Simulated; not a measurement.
Reactions of H4Se2Si, SMILES `[SeH][SiH2][SeH]`.

Isolated molecules relaxed with PBE0-D4/def2-TZVP; ΔE leaves out vibrations. CBS: MP2 limit from def2 TZ/QZ plus the TZ coupled-cluster correction, frozen cores. This one scheme is used for every species. Double bonds are as drawn, so ΔE can hold a change between cis and trans. DFT in def2-TZVPP. For Br, Ga, Ge, Se outer-core shells are correlated without core-valence functions, which leaves a few kJ/mol of doubt a bond. Scalar relativity is left out up to krypton. Each species was taken in one conformer, which may not be the lowest.

```tsv
reaction	PBE0-D4 (kJ/mol)	CCSD(T)/CBS(def2) (kJ/mol)
`[SeH][SiH2][SeH]` + `FBF` → `FB(F)[SeH]` + `[SiH3][SeH]`	16	19
`[SeH][SiH2][SeH]` + `C/N=C\Br` → `C/N=C/[SeH]` + `[SeH][SiH2]Br`	-23	-27
`[SeH][SiH2][SeH]` + `[CH3][AlH][OH]` → `[OH][AlH][SiH2][SeH]` + `C[SeH]`	103	110
`[SeH][SiH2][SeH]` + `CC[SiH2]PO` → `OP[SiH2][SeH]` + `CC[SiH2][SeH]`	-1	-1
`[SeH][SiH2][SeH]` + `[CH3][GeH2][Cl]` → `[CH3][GeH]([Cl])[SeH]` + `[SiH3][SeH]`	2	2
`[SeH][SiH2][SeH]` + `C=C(F)C(C)O` → `C=C(F)[SiH2][SeH]` + `CC(O)[SeH]`	106	101
`[SeH][SiH2][SeH]` + `C=C(S)CF` → `C=C(S)C[SeH]` + `F[SiH2][SeH]`	-99	-115
`[SeH][SiH2][SeH]` + `CO[SiH](N)Br` → `CO[SiH2][SeH]` + `N[SiH]([SeH])Br`	17	17
`[SeH][SiH2][SeH]` + `O=[C](O)[GaH2]` → `O=C(O)[SiH2][SeH]` + `[GaH2][SeH]`	-47	-46
```

Largest T1 diagnostic: 0.017, for `O=[C](O)[GaH2]`.

Wall-clock times of runs on species here (4 to 14 atoms): PBE0-D4/def2-TZVPP single point (27 runs), 0.6 to 7.5 s each; PBE0-D4/def2-TZVP vibrational analysis (16 runs), 14 s to 2.9 min each. They ran on 2 to 4 threads of various AMD EPYC, Arm Neoverse and Intel Xeon processors (where recorded). Some hosts were shared, and the program was a development build.
